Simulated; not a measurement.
Results of a calculation; reference values are marked as such.
Species: Xe3+. Configuration: [Kr] 4d10 5s2 5p3. Level of theory: Dirac Kohn-Sham, PBE, spin-unpolarised, spherical densities, finite nucleus; open shells fill j = l - 1/2 first; Fermi nuclear charge, rms radius 4.7859 fm (a radial shooting solver on a logarithmic mesh with Libxc functionals).

Spin-orbit splittings of the eigenvalues, e(l+1/2) - e(l-1/2), with zeta = 2 splitting/(2l+1) and mean radii in bohr:

| shell | occ. | splitting (eV) | zeta (eV) | <r> j=l-1/2 | <r> j=l+1/2 |
|---|---|---|---|---|---|
| 2p | 6 | 324.6 | 216.4 | 0.09620 | 0.1020 |
| 3p | 6 | 61.67 | 41.11 | 0.2962 | 0.3078 |
| 3d | 10 | 13.03 | 5.213 | 0.2787 | 0.2824 |
| 4p | 6 | 12.32 | 8.210 | 0.7453 | 0.7729 |
| 4d | 10 | 1.999 | 0.7995 | 0.8666 | 0.8772 |
| 4f | 0 | 0.07572 | 0.02163 | 1.983 | 2.000 |
| 5p | 3 | 1.696 | 1.131 | 1.965 | 2.035 |
| 5d | 0 | 0.1868 | 0.07470 | 2.754 | 2.779 |

The calculation behind this took 0.21 s of wall time on one thread (processor not recorded).
